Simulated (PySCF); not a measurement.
Here is a job for PySCF.
```python
from pyscf import gto, scf, mp

mol = gto.M(
    atom='''
S    -0.00426082    0.01335767    1.14805323
C     0.01929047    1.29020021   -0.06753540
C    -0.01728820   -1.19482996   -0.08588622
C     0.01570540    0.73094110   -1.26843948
C    -0.00465609   -0.66848623   -1.33994694
H     0.03310944    2.31060780    0.24930890
H    -0.03364272   -2.22856990    0.19962805
H    -0.00960313   -1.24271139   -2.24694036
''',
    basis='def2-svpd',
    spin=1,
    verbose=4,
)

mf = scf.UHF(mol)
mf.kernel()

pt = mp.MP2(mf, frozen=9)
pt.kernel()
print('E(MP2) = %.10f' % pt.e_tot)
```

**Question.** Estimate the SCF-reference HOMO energy that MP2/def2-SVPD (PySCF) returns for this input.

**Answer.** -9.18 eV

**Question.** What is the computed SCF-reference <S^2> (MP2/def2-SVPD)?

**Answer.** 1.102. This is well above the value for a pure doublet: the UHF reference is strongly spin-contaminated, which can harm the MP2 energy built on it.

**Question.** Estimate the SCF-reference Mulliken (on the basis functions themselves) charges in atom order that MP2/def2-SVPD returns for this input.

**Answer.** S1 -0.42, C2 0.29, C3 -0.06, C4 0.01, C5 0.51, H6 -0.21, H7 -0.03, H8 -0.09. The basis has diffuse functions, which Mulliken's scheme assigns to atoms arbitrarily, so these charges, such as the negative ones on hydrogen, are no guide to the molecule's real polarity.

**Question.** What nuclear repulsion energy does MP2/def2-SVPD give?

**Answer.** 193.3419 Eh

These values belong to the state on which the SCF converged, which isn't shown to be the lowest.
